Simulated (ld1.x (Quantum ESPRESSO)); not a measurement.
**PBE PAW dataset for radium (Ra), fully relativistic all-electron reference.**

```
Element                 : Ra
Generator               : ld1.x (Quantum ESPRESSO) 7.5
Type                    : PAW
Functional              : PBE
Relativity              : fully relativistic
Frozen core             : [Rn]
Valence charge          : 2
Reference configuration : 6d0 7s1 7p1
Partial waves           : 7s (bound): rcut 3.10, rcutus 4.00 bohr; 7s channel at 0.1 Ry: rcut 3.10, rcutus 4.00 bohr; 7p (bound): rcut 2.85, rcutus 3.90 bohr; 7p channel at 0.85 Ry: rcut 2.85, rcutus 3.90 bohr; 6d (bound, empty): rcut 2.70, rcutus 3.70 bohr; 6d channel at 0.3 Ry: rcut 2.70, rcutus 3.70 bohr
Local potential         : all-electron potential smoothed inside 3.00 bohr (lloc = -1)
Core correction         : a·sin(br)/r model core, default radius (core density twice the valence density)
Augmentation charge     : BESSEL, radius 1.90 bohr
```

Open shells are filled in proportion to 2j + 1 (rel_dist='average').

Question: Is a potential produced?

Answer: No. ld1.x (Quantum ESPRESSO) 7.5 stopped with "new_paw_hamiltonian: negative rho": the spherical valence density built from the smooth waves and the augmentation charge turned negative at some radius.

Timing: the calculation behind this lasted 0.24 s of wall time on one thread (processor not recorded).
